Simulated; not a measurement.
Values are calculated unless marked as measured or tabulated.
Species: the thorium ion Th4+. Configuration: [Xe] 4f14 5d10 6s1.5 6p6 7s0.5 (fractional occupations, a model configuration).

Level of theory: Dirac Kohn-Sham, SOGGA, spin-unpolarised, spherical densities, point nucleus (a radial shooting solver on a logarithmic mesh with Libxc functionals).

Energy parts (eV):
| part | energy |
|---|---|
| total | -721806.47 |
| kinetic | 875487.83 |
| electron-nucleus | -1851993.34 |
| Hartree | 266971.27 |
| exchange-correlation | -12272.22 |

Orbitals (lengths in bohr, moments of r in powers of bohr; <r^-3> diverges for s and p1/2; r(90%) holds 90 % of the orbital's charge):
orbital  occ.  eigenvalue (eV)      <r^2>  r(90%)  <r^-3>       <r^4>  small-component weight
1s1/2       2        -109818.0  0.0002781  0.0260       -   2.197e-07                1.21e-01
2s1/2       2        -20371.14   0.004115  0.0923       -  0.00003017                2.84e-02
2p1/2       2        -19627.54   0.002850  0.0801       -  0.00001739                2.85e-02
2p3/2       4        -16194.41   0.004018  0.0933   32610  0.00003173                2.43e-02
3s1/2       2        -5131.633    0.02662   0.224       -    0.001076                9.72e-03
3p1/2       2        -4794.705    0.02397   0.216       -   0.0009169                9.67e-03
3p3/2       4        -4008.387    0.03014   0.241    8009    0.001422                8.43e-03
3d3/2       4        -3471.834    0.02268   0.216    1422   0.0009060                8.33e-03
3d5/2       6        -3310.534    0.02433   0.223    1108    0.001028                8.01e-03
4s1/2       2        -1317.016     0.1242   0.475       -     0.02215                3.49e-03
4p1/2       2        -1166.490     0.1243   0.479       -     0.02272                3.39e-03
4p3/2       4        -963.7279     0.1526   0.530    2085     0.03401                2.91e-03
4d3/2       4        -723.0839     0.1531   0.540   345.2     0.03629                2.71e-03
4d5/2       6        -685.5983     0.1622   0.556   262.0     0.04064                2.59e-03
4f5/2       6        -369.8610     0.1588   0.572   63.49     0.04567                2.25e-03
4f7/2       8        -360.3030     0.1635   0.580   59.59     0.04828                2.20e-03
5s1/2       2        -318.3369     0.5440   0.986       -      0.4158                1.09e-03
5p1/2       2        -261.0318     0.5954    1.04       -      0.5072                1.00e-03
5p3/2       4        -214.4092     0.7308    1.15   477.8      0.7645                8.44e-04
5d3/2       4        -130.6506     0.9424    1.33   64.47       1.341                6.60e-04
5d5/2       6        -123.7659      1.001    1.37   48.35       1.514                6.26e-04
6s1/2     1.5         -80.5151      2.534    2.13       -       9.011                2.80e-04
6p1/2       2         -63.4090      3.080    2.36       -       13.52                2.31e-04
6p3/2       4         -54.7184      3.787    2.61   88.55       20.35                1.91e-04
6d3/2       0         -33.3777      6.249    3.40   9.187       57.24                1.19e-04
6d5/2       0         -32.3960      6.592    3.49   6.956       63.55                1.14e-04
7s1/2     0.5         -30.0473      10.83    4.37       -       160.2                7.93e-05
7p1/2       0         -24.9067      13.67    4.91       -       255.2                6.46e-05
7p3/2       0         -22.7866      16.06    5.30   22.27       349.7                5.64e-05

The highest occupied level is 7s1/2 at -30.047 eV. The configuration is held as typed, so some empty levels lie below it. Summed over all electrons, <r^2> = 50.95 bohr^2, which gives a Langevin (diamagnetic) susceptibility term of -40.4 x 10^-6 cm^3/mol. The density falls to 0.001 e/bohr^3 at r = 3.87 bohr.

Time and hardware: the run behind this took 0.23 s on one thread (processor not recorded).
